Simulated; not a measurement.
Input file for Al(H)2(Cl)(MeCN) (C2H5AlClN), SMILES CC#N.[AlH2][Cl] (of its parts, which are bonded in the computed structure), neutral, multiplicity 1, PBE/def2-SVPD. The structure is a stationary point at B3LYP-D3(BJ)/def2-SVP. The structure was generated by enumeration; whether it is a known compound was not checked.

Input:
```yaml
crystal:
  periodic: [false, false, false]
  atoms:
    - {symbol: Al, position_ang: [1.05974281, -1.00920332, -0.09442611]}
    - {symbol: H, position_ang: [1.56682277, -1.45864178, 1.34098207]}
    - {symbol: H, position_ang: [2.08833372, -0.66721027, -1.25398097]}
    - {symbol: Cl, position_ang: [-0.80259604, -1.88608520, -0.73612229]}
    - {symbol: C, position_ang: [-0.62499889, 3.20832656, 0.85170252]}
    - {symbol: C, position_ang: [-0.06170023, 1.90122880, 0.56703434]}
    - {symbol: N, position_ang: [0.37776957, 0.86075925, 0.33856409]}
    - {symbol: H, position_ang: [-1.71244990, 3.18428034, 0.68425896]}
    - {symbol: H, position_ang: [-0.17338161, 3.96161015, 0.18883453]}
    - {symbol: H, position_ang: [-0.42604096, 3.48040646, 1.89915418]}
basis:
  gaussian:
    orbitals: def2-SVPD
hamiltonian:
  xc: {name: PBE}
```

Log of the run:

```
WARN dft: RAYON_NUM_THREADS=1 ignored (pool sized by the plan → 1); use --threads N
Functional definition: PBE
integrals: 0.09 GiB planned
1338 factors; their error is unknown
mean field: 0.54 GiB planned
mean field evaluation 1: about -22738.1067 eV, gradient 5.4e1 eV
mean field evaluation 2: about -22726.4655 eV, gradient 8.8e1 eV
mean field evaluation 4: about -22744.9180 eV, gradient 4.5e0 eV
mean field evaluation 8: about -22744.9058 eV, gradient 1.8e-1 eV
mean field evaluation 16: about -22744.9059 eV, gradient 4.5e-5 eV
mean field -22744.90589978 eV, -835.8598747661 hartree, gradient 4.5e-5 eV, S^2 0.000000; 0 other end points of the search recorded, 0 dependent functions left out
reference -22744.90595532 eV, -835.8598768071 hartree; 27, 27 occupied and 124, 124 virtual orbitals, 1338 factors
Total energy: -22744.90595532 eV, -835.8598768071 hartree
```

The calculation finished and met its thresholds.
